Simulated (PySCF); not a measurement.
F₃Ti, doublet, geometry from GFN2-xTB (such geometries of metal compounds can be far from the true shape) (the multiplicity is a formal guess).

Input for PySCF:
```python
from pyscf import gto, scf, dft

mol = gto.Mole()
mol.atom = '''
    Ti   -0.00000000    0.00000000    0.00000000
    F    -1.42869175   -0.90303614    0.09992688
    F    -0.02387975    1.54953530   -0.68190165
    F     1.45257150   -0.64649916    0.58197477
'''
mol.basis = 'sto-3g'
mol.spin = 1
mol.verbose = 4
mol.symmetry = True
mol.build()

mf = dft.UKS(mol)
mf.xc = 'tpss'
mf.kernel()
mf.analyze()
```

What does this run give for the nuclear repulsion energy, HOMO energy, dipole moment, total energy, number of basis functions, <S^2>?


| Quantity | Value |
|---|---|
| nuclear repulsion energy | 229.5024 Eh |
| HOMO energy | -0.81 eV |
| dipole moment | 0.00 D |
| total energy | -1136.250582 Ha |
| number of basis functions | 33 |
| <S^2> | 0.755 |

These values belong to the state on which the SCF converged, which isn't shown to be the lowest.
